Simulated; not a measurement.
Gas-phase electronic energies from the program, PBE0-D4/def2-TZVP geometries. CBS: MP2 limit from def2 TZ/QZ plus the TZ coupled-cluster correction, frozen cores. This one scheme is used for every species. For Ge outer-core shells are correlated without core-valence functions, which leaves a few kJ/mol of doubt a bond. Scalar relativity is left out up to krypton. Each species was taken in one conformer, which may not be the lowest.

Reaction (ligand exchange at a Ge–C bond): `[GeH3][CH]1BOB1` + `CO[SiH2]N` → `CO[SiH2][NH][GeH3]` + `B1CBO1`

```csv
level,ΔE (kcal/mol)
CCSD/def2-TZVPP,0.2
CCSD/CBS(def2),0.5
```

Q: What does CCSD(T)/CBS give? (Best estimate.)

A: the program gave: +1.0 kcal/mol. The listed levels differ from it by -0.8, -0.5 kcal/mol.

Largest T1 diagnostic among the species: 0.014.

In def2-TZVPP, CCSD(T) changes the Hartree–Fock value by +3.2 kcal/mol (the triples alone add +0.5 kcal/mol) and MP2 changes it by +3.9 kcal/mol.

CCSD(T)/CBS has its own doubt, a few kJ/mol and more with outer-core shells, so smaller differences from it don't rank the levels.

Wall times of runs on species here: PBE0-D4/def2-TZVP vibrational analysis (2 runs), 45 to 98 s each. They ran on 2 to 4 threads of Arm Neoverse V1 or Intel Xeon 6975P-C. Shared hosts; development build.
